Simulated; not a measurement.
Reactions of `FC=CCF`.

Program: an electronic-structure code. Geometries: PBE0-D4/def2-TZVP. ΔE: electronic, gas phase. CBS: MP2 limit from def2 TZ/QZ plus the TZ coupled-cluster correction, frozen cores. This one scheme is used for every species. Double bonds are as drawn, so ΔE can hold a change between cis and trans. Functionals use def2-TZVPP. B3LYP here is the variant with VWN-RPA as its local correlation; programs differ in this. Elements past krypton have def2 core potentials. For Sn outer-core shells are correlated without core-valence functions, which leaves a few kJ/mol of doubt a bond. One conformer a species, not always the lowest.

```csv
reaction,r2SCAN-D4 (kJ/mol),HF/CBS(def2) (kJ/mol),B3LYP-D4 (kJ/mol)
`F/C=C\CF` + `O=CO` → `O=COCF` + `C=CF`,26,19,26
`F/C=C\CF` + H–F → `F/C=C/F` + fluoromethane,68,59,65
`F/C=C\CF` + `[NH2][SnH3]` → `FC[NH][SnH3]` + `C=CF`,-2,0,-4
`F/C=C\CF` + SiH₄ → `FC/C=C/[SiH3]` + H–F,-67,-58,-66
```

Task: Give the CCSD(T)/CBS values in the same order. (An estimate is asked.)

Result: The calculation gave: 28, 81, -1, -83 kJ/mol.

Largest T1 diagnostic: 0.016, for `O=CO`.

Wall-clock times of runs on species here: PBE0-D4/def2-TZVP vibrational analysis (9 runs), 1.2 s to 3.1 min each. They ran on 2 to 4 threads of various AMD EPYC, Arm Neoverse and Intel Xeon processors (where recorded). Some shared hosts; development build.
